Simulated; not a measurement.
Reactions of CH$_{5}$BrSi (`C[SiH2]Br`).

Program: an electronic-structure code. Geometries: PBE0-D4/def2-TZVP. ΔE: electronic, gas phase. CCSD(T)/CBS is the MP2 limit (def2-TZVPP, def2-QZVPP) plus CCSD(T) − MP2 in def2-TZVPP, frozen cores. This one scheme is used for every species. For As, Br, Ge outer-core shells are correlated without core-valence functions, which leaves a few kJ/mol of doubt a bond. Scalar relativity is left out up to krypton. Each species was taken in one conformer, which may not be the lowest.

(1) Order these by ΔE at CCSD(T)/CBS, lowest first. (Estimate.)
A. `C[SiH2]Br` + `NB(O)F` → `C[SiH2]OB(N)F` + HBr
B. `C[SiH2]Br` + `C[B]1[O][AlH]1` → `C[SiH2][B]1[O][AlH]1` + `CBr`
C. `C[SiH2]Br` + `O[SiH2]O` → `C[SiH2][SiH](O)O` + HBr
D. `C[SiH2]Br` + `Cl[SiH2][NH][GeH3]` → `C[SiH2][NH][GeH3]` + `Cl[SiH2]Br`
E. `C[SiH2]Br` + `CNC` → `C[SiH2]N(C)C` + HBr
F. `C[SiH2]Br` + H–F → `CF` + `[SiH3]Br`
G. `C[SiH2]Br` + H₂ → `C[SiH3]` + HBr
H. `C[SiH2]Br` + `O[AsH2]` → `C[SiH2][AsH]O` + HBr

Largest T1 diagnostic: 0.016, for `C[SiH2][B]1[O][AlH]1`.

Results:

(1) A (-5.0 kJ/mol), D (+24.0 kJ/mol), E (+53.0 kJ/mol), H (+73.6 kJ/mol), G (+82.0 kJ/mol), F (+108.0 kJ/mol), C (+117.9 kJ/mol), B (+180.8 kJ/mol).

Wall times of runs on species here: PBE0-D4/def2-TZVP vibrational analysis (17 runs), 0.15 s to 2.9 min each. They ran on 2 to 4 threads of various AMD EPYC and Arm Neoverse processors (where recorded), plus one NVIDIA H100 GPU for one of the runs. Some shared hosts and GPUs; development build.
